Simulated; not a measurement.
Values are calculated unless marked as measured or tabulated.
Valence configurations of Cm I (all share [Rn]). Code: a radial shooting solver on a logarithmic mesh with Libxc functionals. Model: scalar-relativistic Kohn-Sham, r2SCAN, spin-polarised, spherical densities, finite nucleus; open shells are filled with parallel spins first (spin-orbit coupling, left out, can overturn this in heavy ions); meta-GGA in the generalised Kohn-Sham scheme; Fermi nuclear charge, rms radius 5.8153 fm. Energies are relative to 5f7 6d1 7s2; eigenvalues in eV for spin up.

\begin{tabular}{lrrrrrr}
valence & E (eV) & moment (Bohr magnetons) & e(5f) & e(6d) & e(7p) & e(7s) \\ \hline
5f7.5 6d0.5 7s2 & -0.109 & 7 & -6.673 & -1.900 & - & -4.561 \\
5f7 6d1 7s2 & 0.000 & 8 & -8.698 & -2.519 & - & -4.932 \\
5f7 6d1.5 7s1.5 & 0.599 & 9 & -8.092 & -2.344 & - & -4.976 \\
5f7 6d2 7s1 & 0.758 & 10 & -7.406 & -2.096 & - & -4.890 \\
5f7 6d1 7s1 7p1 & 2.002 & 10 & -9.945 & -3.685 & -2.152 & -6.162 \\
5f8 7s1 7p1 & 2.246 & 8 & -5.988 & - & -1.974 & -5.413 \\
5f7 6d1 7p2 & 5.969 & 10 & -11.416 & -4.627 & -2.758 & - \\
5f6 6d2 7s2 & 7.543 & 8 & -12.421 & -3.630 & - & -5.537 \\
\end{tabular}

NIST lists [Rn] 5f7 6d1 7s2 as the ground configuration; this level of theory puts 5f7.5 6d0.5 7s2 lower, by 0.109 eV. The energies are those of spherical high-spin densities, not of single terms. No valid solution was reached for [Rn] 5f8 6d1 7s1; [Rn] 5f8 6d2.

Timing: 10 timed runs behind this (2 unconverged or failed) lasted 0.4 to 2.4 s of wall time each (median 0.43 s), on one thread (processor not recorded).
